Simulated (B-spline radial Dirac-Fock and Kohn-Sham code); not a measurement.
## The Y-like isoelectronic sequence (39 electrons), Z = 94 to 110

Method: Dirac-Fock (average of configuration) total-energy differences with a finite nucleus, the Breit interaction including its frequency dependence, and self-energy and vacuum-polarisation corrections. Computed with a radial B-spline solver. Binding energies in eV, tabulated ground configurations ([Kr] 4d3 throughout). No correlation.

| ion | 2s | 3p1/2 | 3d5/2 | outermost level | NIST ionisation energy |
| --- | --- | --- | --- | --- | --- |
| Pu⁵⁵⁺ | 26151.1 | 8493.8 | 6704.9 | 3328.4 (4d) | 3366 ± 5 |
| Am⁵⁶⁺ | 26943.4 | 8774.9 | 6908.4 | 3438.7 (4d) | 3479 ± 5 |
| Cm⁵⁷⁺ | 27755.8 | 9062.4 | 7114.9 | 3550.9 (4d) | 3593 ± 6 |
| Bk⁵⁸⁺ | 28586.6 | 9356.6 | 7324.4 | 3664.8 (4d) | 3709 ± 6 |
| Cf⁵⁹⁺ | 29437.0 | 9657.5 | 7536.8 | 3780.5 (4d) | 3828 ± 7 |
| Es⁶⁰⁺ | 30308.3 | 9965.3 | 7752.3 | 3898.1 (4d) | 3947 ± 10 |
| Fm⁶¹⁺ | 31200.3 | 10280.3 | 7970.7 | 4017.4 (4d) | 4070 ± 12 |
| Md⁶²⁺ | 32114.6 | 10602.7 | 8192.1 | 4138.6 (4d) | 4194 ± 15 |
| No⁶³⁺ | 33051.6 | 10932.6 | 8416.5 | 4261.7 (4d) | 4320 ± 19 |
| Lr⁶⁴⁺ | 34011.0 | 11270.3 | 8643.9 | 4386.5 (4d) | 4448 ± 24 |
| Rf⁶⁵⁺ | 34995.4 | 11616.0 | 8874.3 | 4513.2 (4d) | 4580 ± 30 |
| Db⁶⁶⁺ | ? | ? | ? | ? | ? |
| Sg⁶⁷⁺ | 37040.2 | 12332.7 | 9344.0 | 4772.0 (4d) | 4840 ± 40 |
| Bh⁶⁸⁺ | 38102.3 | 12704.2 | 9583.3 | 4904.2 (4d) | 4980 ± 50 |
| Hs⁶⁹⁺ | 39192.9 | 13084.9 | 9825.6 | 5038.2 (4d) | 5110 ± 50 |
| Mt⁷⁰⁺ | 40309.8 | 13475.0 | 10070.8 | 5174.0 (4d) | 5250 ± 60 |
| Ds⁷¹⁺ | 41457.0 | 13874.9 | 10319.1 | 5311.8 (4d) | 5400 ± 60 |

**Question.** Fill in the row of Db⁶⁶⁺.

**Answer.** 2s 36004.8, 3p1/2 11970.1, 3d5/2 9107.7, outermost 4641.7 (4d), NIST 4710 ± 40 eV.

NIST's values are for the lowest levels; a dash marks a value that is missing or belongs to another shell. Their kind here: theoretical. Where a p, d or f shell is open in either ion the computed value averages over both j values and all terms, while the table refers to the lowest levels; that difference holds spin-orbit splitting (largest in heavy or highly charged ions), term energies where several electrons share open shells, and correlation, and it can reach 10 % or more.
